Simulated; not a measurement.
All-electron atom: the fermium ion Fm43+ in [Kr] 4d10 4f11.

Method: scalar-relativistic Kohn-Sham, PBE, spin-unpolarised, spherical densities, finite nucleus; Fermi nuclear charge, rms radius 5.89 fm (estimated from 0.836 A^(1/3) + 0.57 fm); computed with a radial shooting solver on a logarithmic mesh with Libxc functionals.

Energy parts (eV):
part                       energy
total                  -915292.38
kinetic                1123841.79
electron-nucleus      -2258889.75
Hartree                 232864.71
exchange-correlation    -13109.13

Orbitals (lengths in bohr, moments of r in powers of bohr; <r^-3> diverges for s and p1/2):
[
 {"orbital": "1s", "occ.": "2", "eigenvalue (eV)": "-144259.4", "<r>": "0.01200", "<r^2>": "0.0002050", "<r^-3>": "-", "<1/r>": "143.7"},
 {"orbital": "2s", "occ.": "2", "eigenvalue (eV)": "-29229.56", "<r>": "0.05030", "<r^2>": "0.003024", "<r^-3>": "-", "<1/r>": "33.96"},
 {"orbital": "2p", "occ.": "6", "eigenvalue (eV)": "-23828.19", "<r>": "0.04809", "<r^2>": "0.002841", "<r^-3>": "68390", "<1/r>": "26.92"},
 {"orbital": "3s", "occ.": "2", "eigenvalue (eV)": "-8780.592", "<r>": "0.1298", "<r^2>": "0.01932", "<r^-3>": "-", "<1/r>": "12.44"},
 {"orbital": "3p", "occ.": "6", "eigenvalue (eV)": "-7305.526", "<r>": "0.1358", "<r^2>": "0.02143", "<r^-3>": "17280", "<1/r>": "10.50"},
 {"orbital": "3d", "occ.": "10", "eigenvalue (eV)": "-6193.891", "<r>": "0.1240", "<r^2>": "0.01794", "<r^-3>": "1767", "<1/r>": "9.632"},
 {"orbital": "4s", "occ.": "2", "eigenvalue (eV)": "-3456.537", "<r>": "0.2737", "<r^2>": "0.08440", "<r^-3>": "-", "<1/r>": "5.577"},
 {"orbital": "4p", "occ.": "6", "eigenvalue (eV)": "-2960.809", "<r>": "0.2956", "<r^2>": "0.09897", "<r^-3>": "5060", "<1/r>": "4.830"},
 {"orbital": "4d", "occ.": "10", "eigenvalue (eV)": "-2529.273", "<r>": "0.3008", "<r^2>": "0.1036", "<r^-3>": "492.6", "<1/r>": "4.405"},
 {"orbital": "4f", "occ.": "11", "eigenvalue (eV)": "-2109.665", "<r>": "0.2830", "<r^2>": "0.09159", "<r^-3>": "118.4", "<1/r>": "4.106"}
]

The highest occupied level is 4f at -2109.7 eV. The electron density at the nucleus is 1.365e+07 e/bohr^3 (large components only). The density falls to 0.001 e/bohr^3 at r = 0.93 bohr. Summed over all electrons, <r^2> = 3.176 bohr^2, which gives a Langevin (diamagnetic) susceptibility term of -2.52 x 10^-6 cm^3/mol.

Timing: the calculation behind this took 0.12 s of wall time on one thread (processor not recorded).
